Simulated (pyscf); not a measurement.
**Insertion: HO–SiH: [singlet] + silanol (HO–SiH₃) → HO–SiH(OH)–SiH₃**

Gas phase, singlet surface, charge 0. Bonds broken: O5–Si6. Bonds formed: Si2–O5, Si2–Si6. Single points on ωB97X-D3(BJ)/def2-SVP structures (PySCF, gas phase). Correlated levels are frozen-core, on RHF or UHF. ΔMP2 is the change of the MP2 total energy from the triple- to the quadruple-zeta basis.

Transition state (Å):

```xyz
10

O     -1.1761    -2.0242     1.5457
Si    -1.8082    -0.9094     0.4724
H     -1.4827    -2.9337     1.4668
H     -2.9865    -1.6196    -0.1567
O     -0.6476    -0.7573    -0.9470
Si    -0.6024     1.0473    -0.4228
H     -0.2786    -1.2207    -1.7164
H      0.2864     1.3514    -1.6078
H      0.2330     1.3963     0.7605
H     -1.7429     1.9914    -0.6224
```

One imaginary mode, 223i cm⁻¹; descent along it reached the two sides named, in the forms told below.

| bond | change | reactant side (Å) | saddle | product side |
|---|---|---|---|---|
| O5–Si6 | breaks | 1.716 | 1.880 | 3.2 |
| Si2–O5 | forms | 2.122 | 1.840 | 1.669 |
| Si2–Si6 | forms | 3.2 | 2.467 | 2.321 |

Electronic energies relative to the separated reactants (kcal/mol):

| level | barrier | reaction energy | reverse barrier |
|---|---|---|---|
| ωB97X-D3(BJ)/def2-TZVP | -6.5 | -53.3 | 46.8 |
| PBE/def2-TZVP | -6.2 | -47.1 | 40.9 |
| r²SCAN/def2-TZVP | -7.4 | -51.5 | 44.1 |
| B3LYP-D3(BJ)/def2-TZVP | -1.6 | -46.1 | 44.5 |
| PBE0-D3(BJ)/def2-TZVP | -7.2 | -51.5 | 44.2 |
| M06-2X/def2-TZVP | -2.4 | -46.2 | 43.9 |
| ωB97M-D3(BJ)/def2-TZVP | -0.7 | -44.0 | 43.2 |
| HF/def2-TZVP | 11.9 | -42.7 | 54.6 |
| MP2/def2-QZVPP | -2.9 | -49.2 | 46.2 |
| CCSD/def2-TZVPP | 2.6 | -45.2 | 47.8 |
| CCSD(T)/def2-TZVPP | 0.5 | -45.9 | 46.4 |
| CCSD(T)/def2-TZVPP + ΔMP2(QZVPP) | -0.4 | -46.8 | 46.4 |

With CCSD(T)/def2-TZVPP + ΔMP2(QZVPP) energies and thermal terms (ideal gas, 1 atm, RRHO with modes under 100 cm⁻¹ raised to 100, one conformer, R ln 2 for chiral ones without a mode under 150 cm⁻¹), in kcal/mol:

| T (K) | ΔH‡ | ΔG‡ | ΔH | ΔG |
|---|---|---|---|---|
| 298 | 0.2 | 12.1 | -45.3 | -34.7 |
| 600 | 0.7 | 24.0 | -44.2 | -24.3 |
| 900 | 1.2 | 35.5 | -43.0 | -14.6 |
| 1200 | 1.8 | 46.9 | -41.8 | -5.4 |

On the reactant side the descent ends in an adduct with a O–Si contact, 11.0 kcal/mol under the separated species and 4.6 kcal/mol under the saddle at ωB97X-D3(BJ)/def2-TZVP. At ωB97X-D3(BJ)/def2-TZVP, PBE, r²SCAN, B3LYP-D3(BJ), PBE0-D3(BJ), M06-2X, ωB97M-D3(BJ)/def2-TZVP, MP2 and CCSD(T)/def2-TZVPP + ΔMP2(QZVPP) (but not CCSD(T)/def2-TZVPP alone) the saddle lies under the separated reactants, which points to a path from their complex (located at ωB97X-D3(BJ) alone). What is counted as formed (O–Si) is already present as a longer contact in the reactant adduct; forming that adduct is a step of its own. HO–SiH(OH)–SiH₃ lies 28.9 kcal/mol over its isomer HO–SiH₂–O–SiH₃ (electronic energy, ωB97M-D3(BJ)/def2-TZVP). This is the saddle that the search found; another between the same sides may lie lower. The CCSD(T) − MP2 part came from the unnamed code, without density fitting, on the same reference.
